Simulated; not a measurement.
Isolated molecules relaxed with PBE0-D4/def2-TZVP; ΔE leaves out vibrations. CBS: MP2 limit from def2 TZ/QZ plus the TZ coupled-cluster correction, frozen cores. DFT in def2-TZVPP.

`F/C(Cl)=C\[SiH3]` → `F[Si@H]1C[C@@H]1Cl`  (isomerisation)

CCSD(T)/CBS gives -35.7 kcal/mol.

(1) Another level gave -31.8 kcal/mol. Which?
A. PBE0/def2-TZVPP
B. MP2/def2-TZVPP
C. PBE-D4/def2-TZVPP
D. B2PLYP/def2-TZVPP

Largest T1 diagnostic among the species: 0.012.

Answers

(1) C. PBE-D4 -31.8, PBE0 -34.4, B2PLYP -33.1, MP2/def2-TZVPP -37.1 kcal/mol.

In def2-TZVPP, CCSD(T) changes the Hartree–Fock value by −2.5 kcal/mol (the triples alone add +0.7 kcal/mol) and MP2 changes it by −6.2 kcal/mol. From PBE to PBE0 (25 % exact exchange), in def2-TZVPP and without D4, ΔE moves by −2.7 kcal/mol.

CCSD(T)/CBS has its own doubt, a few kJ/mol and more with outer-core shells, so smaller differences from it don't rank the levels.

Wall times of runs on species here (9 atoms): PBE-D4/def2-TZVPP single point (2 runs), 1.7 to 1.8 s each; CCSD(T)/def2-TZVPP single point (2 runs), 35 to 78 s each. They ran on 4 threads of Arm Neoverse V2 or Intel Xeon 6975P-C. The hosts were shared, and the program was a development build.
